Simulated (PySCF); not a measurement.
An unknown shows these calculated signals:

¹H NMR (300 MHz, computed): δ 10.29 (br s, 1H), 8.12 (s, 1H), 4.88 (t, 2H), 4.04 (t, 3H), 0.35 (m, 2H).

¹³C{¹H} NMR (computed): δ 156.4 (CH), 154.0 (C), -15.1 (CH2).

Computational details: structure optimised with GFN2-xTB, NMR shieldings at PBE0/pcSseg-1/GIAO, in PySCF (equivalent nuclei averaged, relativity neglected, single conformer, in vacuum).

References, each an isolated molecule treated in the same way: ¹H (σref 31.72) and ¹³C (σref 186.93) against TMS.

Question: Which of these does the molecule contain: an NH or NH2 group, a CH3CH2 unit, an N-methyl group, a benzene ring, a Si–H bond, a heteroaromatic ring?

Answer: 
- An NH or NH2 group: yes (δH 10.29 (br s)).
- A CH3CH2 unit: no.
- An N-methyl group: no.
- A benzene ring: no.
- A Si–H bond: yes (δH 4.04 (t)).
- A heteroaromatic ring: yes.

The data belong to `C([SiH3])[SiH2]c1ncn[nH]1`, C₃H₉N₃Si₂; they needn't prove each group on their own.

Carbon signals by region: 2 in the sp2 and nitrile region (100–160 ppm), 1 below 50 ppm.

OH and NH positions are those of a molecule without intermolecular hydrogen bonds; in solution they move with solvent, concentration and temperature, and exchange usually removes their couplings. Shifts are as computed. Against solution values, carbons near 30 ppm lie about +3 ppm off and those near 130 ppm about +5 ppm. Of 1211 compounds with measured shifts, 218 miss one by over three times the rms of a fit or turn the order of signals round; such compounds aren't used in these exercises. Multiplicities follow the n + 1 count of equivalent neighbours, as no J values were calculated; m marks all less simple cases, F and P coupling included.

The PBE0/pcSseg-1 NMR shielding run behind this (17 atoms in its input) took 1.7 min of wall time on one thread of Intel Xeon at 2.5 GHz, with a peak memory of 0.86 GiB. The host was shared with other jobs, which can slow a run.
